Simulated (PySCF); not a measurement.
**Steps of a relaxation of [Gd(Cp)2]+**

[Gd(Cp)2]+ (singlet in the valence; each metal's 4f electrons, 7 of them, lie in its core potential, out of spins and levels). PySCF 2.14.0, RKS r2SCAN, Gd lcecp-1-SVP with ECP53, C def2-SVP, H def2-SVP; non-relativistic Hamiltonian with scalar-relativistic core potentials where named; density fitting; no spin-orbit coupling. Origin of the start: displaced along the imaginary mode. Columns: position (Å) and force (eV/Å). Energies are counted from the last step; some of the 18 steps are shown. Forces carry noise of the integration grid, about 0.01 to 0.03 eV/Å.

Run from Python with OMP_NUM_THREADS=4. Where DIIS fails, smearing, a level shift and second-order steps follow.
It took 4.2 min on 4 threads of AMD EPYC 9R45 96-Core Processor (Zen 5), with other jobs on the host, from the converged density of the start.

```xyz
21
step 0  E = 0.301 eV
Gd   -0.0033   -0.1075    0.0000    -0.01   -0.21    0.00
C     0.0040    1.3414    2.2546    -0.01   -0.08   -0.05
C    -1.1479    0.5043    2.3361     0.05   -0.08   -0.04
C    -0.7077   -0.8496    2.4612    -0.06    0.17   -0.04
C     0.7158   -0.8496    2.4571     0.06    0.17   -0.04
C     1.1559    0.5043    2.3294    -0.05   -0.10   -0.04
H     0.0042    2.4379    2.2144     0.00   -0.16    0.00
H    -2.1860    0.8468    2.3660     0.01   -0.01    0.00
H    -1.3496   -1.7282    2.5989     0.05    0.10   -0.01
H     1.3580   -1.7282    2.5912    -0.04    0.10   -0.01
H     2.1943    0.8468    2.3536    -0.01   -0.02    0.00
C     0.0040   -1.0808   -2.4808     0.01    0.12    0.03
C    -1.1477   -0.2442   -2.4059     0.05    0.14    0.05
C    -0.7079    1.1100   -2.2783    -0.07   -0.14    0.04
C     0.7160    1.1100   -2.2741     0.06   -0.14    0.04
C     1.1558   -0.2442   -2.3993    -0.06    0.12    0.05
H     0.0042   -2.1681   -2.6353     0.00    0.16    0.02
H    -2.1862   -0.5765   -2.4960     0.01    0.02    0.00
H    -1.3493    1.9981   -2.2584     0.04   -0.09    0.00
H     1.3577    1.9981   -2.2507    -0.05   -0.10    0.00
H     2.1945   -0.5765   -2.4836    -0.01    0.02    0.00
```

```xyz
21
step 6  E = 0.147 eV
Gd   -0.0134   -0.4265   -0.0005    -0.02   -0.63    0.03
C     0.0032    1.3145    1.9418     0.00    0.10    0.24
C    -1.1468    0.5071    2.1693    -0.01    0.07   -0.02
C    -0.7061   -0.8072    2.4819     0.00    0.06    0.18
C     0.7167   -0.8084    2.4723     0.01    0.06    0.16
C     1.1551    0.5045    2.1509     0.01    0.06   -0.01
H     0.0027    2.3873    1.7425     0.00    0.03   -0.03
H    -2.1835    0.8502    2.1584    -0.03    0.01   -0.04
H    -1.3477   -1.6540    2.7345    -0.03   -0.05    0.04
H     1.3604   -1.6562    2.7159     0.03   -0.05    0.04
H     2.1920    0.8458    2.1250     0.03    0.01   -0.04
C     0.0056   -1.0333   -2.5246     0.00    0.04   -0.28
C    -1.1455   -0.2177   -2.3490    -0.02    0.09   -0.02
C    -0.7088    1.0919   -2.0095    -0.04    0.06   -0.14
C     0.7158    1.0905   -1.9978     0.04    0.06   -0.15
C     1.1552   -0.2196   -2.3321     0.03    0.09   -0.01
H     0.0069   -2.0846   -2.8186     0.00   -0.07   -0.06
H    -2.1829   -0.5311   -2.4879    -0.03   -0.02    0.01
H    -1.3492    1.9640   -1.8686    -0.02    0.04    0.04
H     1.3554    1.9615   -1.8470     0.02    0.04    0.04
H     2.1940   -0.5345   -2.4569     0.03   -0.02    0.02
```

```xyz
21
step 11  E = 0.015 eV
Gd   -0.0225   -0.7171   -0.0003     0.01    0.26    0.01
C     0.0021    1.2842    1.7380    -0.01   -0.10   -0.06
C    -1.1474    0.5045    2.0512     0.06   -0.01   -0.02
C    -0.7039   -0.7562    2.5499    -0.02    0.00   -0.02
C     0.7175   -0.7593    2.5334     0.02    0.01   -0.02
C     1.1552    0.4992    2.0242    -0.05   -0.02   -0.02
H     0.0004    2.3214    1.3907     0.00   -0.09   -0.01
H    -2.1846    0.8418    1.9833    -0.01    0.00    0.01
H    -1.3439   -1.5640    2.9198     0.02    0.05    0.01
H     1.3623   -1.5698    2.8885    -0.02    0.05    0.01
H     2.1920    0.8321    1.9329     0.01   -0.01    0.01
C     0.0074   -0.9730   -2.6269     0.00   -0.06    0.02
C    -1.1452   -0.1914   -2.3314     0.01    0.05    0.01
C    -0.7097    1.0669   -1.8256    -0.02   -0.08    0.05
C     0.7152    1.0642   -1.8101     0.02   -0.09    0.05
C     1.1567   -0.1962   -2.3046    -0.01    0.05    0.01
H     0.0102   -1.9770   -3.0651     0.00    0.08   -0.02
H    -2.1842   -0.4868   -2.5055     0.02    0.01   -0.01
H    -1.3519    1.9109   -1.5586     0.03   -0.05    0.01
H     1.3551    1.9054   -1.5287    -0.03   -0.06    0.01
H     2.1980   -0.4955   -2.4552    -0.01    0.01   -0.01
```

Question: Where does the relaxation end?

Answer: It converges at step 17 in C1:
```xyz
21
step 17  E = 0
Gd   -0.0239   -0.7598    0.0002
C     0.0010    1.2630    1.6593
C    -1.1472    0.5002    2.0089
C    -0.7028   -0.7359    2.5618
C     0.7177   -0.7394    2.5435
C     1.1542    0.4938    1.9782
H    -0.0017    2.2771    1.2554
H    -2.1853    0.8329    1.9286
H    -1.3414   -1.5199    2.9779
H     1.3628   -1.5271    2.9422
H     2.1916    0.8210    1.8711
C     0.0080   -0.9508   -2.6481
C    -1.1442   -0.1822   -2.3216
C    -0.7101    1.0475   -1.7544
C     0.7152    1.0436   -1.7371
C     1.1564   -0.1887   -2.2920
H     0.0116   -1.9230   -3.1477
H    -2.1821   -0.4675   -2.5149
H    -1.3530    1.8737   -1.4432
H     1.3548    1.8658   -1.4094
H     2.1972   -0.4799   -2.4588
```

Question: How did the contacts change?

Answer: 
```csv
contact,start (Å),end (Å)
Gd1–C4 (Cp),2.665,2.650
Gd1–C12 (Cp),2.665,2.655
Gd1–C2 (Cp),2.680,2.616
Gd1–C14 (Cp),2.678,2.611
```


No frequency check is given that shows the relaxed geometry to be a minimum. An lcecp potential fixes the number of 4f electrons, so in runs with it no electron can move into or out of that shell.
